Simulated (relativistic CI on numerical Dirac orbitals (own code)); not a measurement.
Calculated at this level of theory: Dirac-Coulomb-Breit CI, KLI orbitals optimised for each configuration, model QED, unscaled Slater integrals (own radial code, finite nucleus).

CI space (outside the closed core [Ar] 3d10): 4s²4p⁶4d¹⁰4f², 4s²4p⁶4d⁹4f³, 4s²4p⁵4d¹⁰4f³, 4s²4p⁶4d¹⁰4f5s, 4s²4p⁶4d¹⁰4f5p, 4s²4p⁶4d¹⁰5s², 4s4p⁶4d¹⁰4f³, 4s²4p⁶4d⁹4f²5s, 4s²4p⁶4d¹⁰5s5p, 4s²4p⁶4d¹⁰4f5d, 4s²4p⁶4d⁹4f²5p, 4s²4p⁶4d¹⁰4f5f, 4s²4p⁶4d¹⁰4f5g, 4s²4p⁶4d¹⁰5p5d, 4s²4p⁵4d¹⁰4f²5s, 4s²4p⁶4d¹⁰4f6s, 4s²4p⁶4d¹⁰4f6p, 4s²4p⁶4d¹⁰4f6d, 4s²4p⁶4d¹⁰4f6g, 4s4p⁶4d¹⁰4f5s², 4s²4p⁶4d¹⁰4f7s, 4s²4p⁶4d¹⁰5s5d, 4s²4p⁶4d⁹5s²5d, 4s²4p⁶4d¹⁰5p², 4s²4p⁶4d⁹5s5p², 4s²4p⁶4d¹⁰5d², 4s²4p⁶4d⁹5s5d². Double excitations out of closed p, d and f shells are left out; levels of such configurations are missing from the list, as are those of other unlisted configurations, and high levels can miss mixing partners.

At this charge energies of transitions that change n are usually good to better than 1 %, and those within a shell (Δn = 0) to a few per cent.

Outline of the computed level scheme of Rg LXIV. Lowest level of each configuration: 4s²4p⁶4d¹⁰4f² ³H4 at 0.000 eV; 4s²4p⁶4d⁹4f³ ³G°4 at 387.875 eV.

Some strong electric-dipole decays among the lowest 45 levels: 4s²4p⁶4d⁹4f³ ⁵I°6 → 4s²4p⁶4d¹⁰4f² ³H5 (1.2e+10 s⁻¹); 4s²4p⁶4d⁹4f³ ⁵G°3 → 4s²4p⁶4d¹⁰4f² ³F3 (1.2e+10 s⁻¹); 4s²4p⁶4d⁹4f³ ³F°3 → 4s²4p⁶4d¹⁰4f² ³F2 (1.1e+10 s⁻¹); 4s²4p⁶4d⁹4f³ ³H°4 → 4s²4p⁶4d¹⁰4f² ³H5 (1.0e+10 s⁻¹); 4s²4p⁶4d⁹4f³ ³H°5 → 4s²4p⁶4d¹⁰4f² ³H4 (7.5e+09 s⁻¹); 4s²4p⁶4d⁹4f³ ⁵H°3 → 4s²4p⁶4d¹⁰4f² ³H4 (6.5e+09 s⁻¹); 4s²4p⁶4d⁹4f³ ³G°4 → 4s²4p⁶4d¹⁰4f² ³H4 (6.0e+09 s⁻¹); 4s²4p⁶4d⁹4f³ ⁵G°5 → 4s²4p⁶4d¹⁰4f² ¹G4 (5.4e+09 s⁻¹).

LS names give the leading component of a level, which can be under half, so a name can repeat, a term be missing and a line seem to break the LS rules.

Cost: the calculation behind this took 2.2 s of wall time on one thread of Intel Xeon 6975P-C (Granite Rapids). The host was shared with other jobs, which can slow a run.
